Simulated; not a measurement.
`CO[CH2][ZnH]` → `[CH2]` (triplet) + `O[CH2][ZnH]` at 600 K and 1 bar (formal loss of a carbene).

Computed with an electronic-structure code on PBE0-D4/def2-TZVP structures; ΔE is electronic, products minus reactants. CCSD(T)/CBS is the MP2 limit (def2-TZVPP, def2-QZVPP) plus CCSD(T) − MP2 in def2-TZVPP, frozen cores. This one scheme is used for every species. Triplets are unrestricted, without spin–orbit coupling. Scalar relativity is left out up to krypton. Each species was taken in one conformer, which may not be the lowest.

```json
{"species": "`CO[CH2][ZnH]`", "CCSD(T)/CBS energy (Eh)": "-1933.21491", "H − E (kJ/mol)": "250.1", "S (J/(mol·K))": "404.2"}
{"species": "`[CH2]` (triplet)", "CCSD(T)/CBS energy (Eh)": "-39.09499", "H − E (kJ/mol)": "66.5", "S (J/(mol·K))": "220.8"}
{"species": "`O[CH2][ZnH]`", "CCSD(T)/CBS energy (Eh)": "-1893.96502", "H − E (kJ/mol)": "165.3", "S (J/(mol·K))": "356.2"}
```

H − E and S are ideal-gas, rigid-rotor, harmonic terms from PBE0-D4/def2-TZVP, for one conformer and one mirror image of each species, with the whole ground term of open shells counted as degenerate. 1 Eh = 2625.50 kJ/mol, R = 8.31446 J/(mol·K).

Q: By hand: ΔE, ΔH, ΔS and ΔG.

A: ΔE = (-39.09499) + (-1893.96502) − (-1933.21491) = 0.15490 Eh = 406.7 kJ/mol. Δ(H − E) = 66.5 + 165.3 − 250.1 = -18.3, so ΔH = 388.4 kJ/mol. ΔS = 220.8 + 356.2 − 404.2 = 172.8 J/(mol·K). ΔG = 388.4 − 600 × (172.8)/1000 = 284.7 kJ/mol.

Q: By hand: the equilibrium constant, and the temperature at which ΔG would vanish if ΔH and ΔS stayed fixed.

A: log₁₀ K = −ΔG/(RT ln 10) = -24.8. ΔG = 0 at ΔH/ΔS = 2248 K.

The number of gas molecules changes by +1, which sets the sign of ΔS. A doubt of 5 kJ/mol in ΔE shifts log₁₀ K by 0.4 here. Other conformers and mirror images would add mixing entropy, several J/(mol·K) or more a flexible species. A triplet takes part, so the spin changes. These are equilibria of isolated gas molecules and say nothing of rates. Largest T1 diagnostic: 0.014 (customary marks: 0.02 for closed shells, 0.045 for open ones).

Wall times of runs on species here (3 to 10 atoms): CCSD(T)/def2-TZVPP single point, 1 s on 2 threads; PBE0-D4/def2-TZVPP single point (3 runs), 0.5 to 3 s each on 2 to 4 threads; CCSD(T)/def2-QZVPP single point, 5.5 s on 2 threads; PBE0-D4/def2-TZVP relaxation (3 runs), 2.4 to 25 s each on 2 to 4 threads; PBE0-D4/def2-TZVP vibrational analysis (3 runs), 1.9 to 98 s each on 2 to 4 threads. They ran on various AMD EPYC and Arm Neoverse processors. The hosts were shared, so the times are rough. The program was a development build.
